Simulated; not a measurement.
Computed order of ionisation of bohrium. At each step one electron was removed from each of the four highest sub-shells of the ion before, moves of one valence electron (up to charge 6) and the configuration listed by NIST were tried, and the lowest configuration was kept. Level of theory: scalar-relativistic Kohn-Sham, PBE, spin-polarised, spherical densities, finite nucleus; Fermi nuclear charge, rms radius of each element as measured or else 0.836 A^(1/3) + 0.57 fm (a radial shooting solver on a logarithmic mesh with Libxc functionals). Open shells are filled with parallel spins first.

Bh: lowest configuration found [Rn] 5f14 6d5 7s2; NIST configuration same; margin to the next tried (eV) 3.166; IE (eV) 8.909; NIST IE (eV) 7.7; kind semi-emp.
Bh+: lowest configuration found [Rn] 5f14 6d5 7s1; NIST configuration [Rn] 5f14 6d4 7s2 lies 0.583 eV higher; margin to the next tried (eV) 0.583; IE (eV) 17.842; NIST IE (eV) 17.5; kind semi-emp.
Bh2+: lowest configuration found [Rn] 5f14 6d4 7s1; NIST configuration same; margin to the next tried (eV) 1.258; IE (eV) 27.952; NIST IE (eV) 26.7; kind semi-emp.
Bh3+: lowest configuration found [Rn] 5f14 6d4; NIST configuration same; margin to the next tried (eV) 0.068; IE (eV) 37.550; NIST IE (eV) 37.3; kind semi-emp.
Bh4+: lowest configuration found [Rn] 5f14 6d3; NIST configuration same; margin to the next tried (eV) 1.557; IE (eV) 49.125; NIST IE (eV) 49.0; kind semi-emp.
Bh5+: lowest configuration found [Rn] 5f14 6d2; NIST configuration same; margin to the next tried (eV) 3.169; IE (eV) 61.292; NIST IE (eV) 62.1; kind semi-emp.
Bh6+: lowest configuration found [Rn] 5f14 6d1; NIST configuration same; margin to the next tried (eV) 4.869; IE (eV) 73.953; NIST IE (eV) 74.9; kind semi-emp.
Bh7+: lowest configuration found [Rn] 5f14; NIST configuration same; margin to the next tried (eV) 44.030; IE (eV) 134.12; NIST IE (eV) 134; kind theory
Bh8+: lowest configuration found [Rn] 5f13; NIST configuration same; margin to the next tried (eV) 1.380; IE (eV) 154.62; NIST IE (eV) 148; kind theory
Bh9+: lowest configuration found [Hg] 5f13 6p5; NIST configuration [Rn] 5f12 lies 2.665 eV higher; margin to the next tried (eV) 2.665; IE (eV) 171.89; NIST IE (eV) 178; kind theory
Bh10+: lowest configuration found [Hg] 5f13 6p4; NIST configuration differs (not computed); margin to the next tried (eV) 5.115; IE (eV) 189.37; NIST IE (eV) 198; kind theory
Bh11+: lowest configuration found [Hg] 5f13 6p3; NIST configuration differs (not computed); margin to the next tried (eV) 7.753; IE (eV) 211.35; NIST IE (eV) 228; kind theory
Bh12+: lowest configuration found [Hg] 5f13 6p2; NIST configuration differs (not computed); margin to the next tried (eV) 6.261; IE (eV) 229.74; NIST IE (eV) 255; kind theory
Bh13+: lowest configuration found [Hg] 5f13 6p1; NIST configuration differs (not computed); margin to the next tried (eV) 9.378; IE (eV) 248.31; NIST IE (eV) 281; kind theory

Reference values: NIST Atomic Spectra Database (exp. = measured, semi-emp. = semi-empirical, theory = theoretical value adopted there). Open shells are spherical and high-spin; term and fine-structure splittings are not resolved. Spin-orbit splitting is averaged out at the scalar-relativistic level.

Beside tabulated values, note that scalar-relativistic runs lack spin-orbit coupling.

Timing: 15 timed runs behind this needed 0.41 to 5.3 s of wall time each (median 0.45 s), on one thread (processor not recorded).
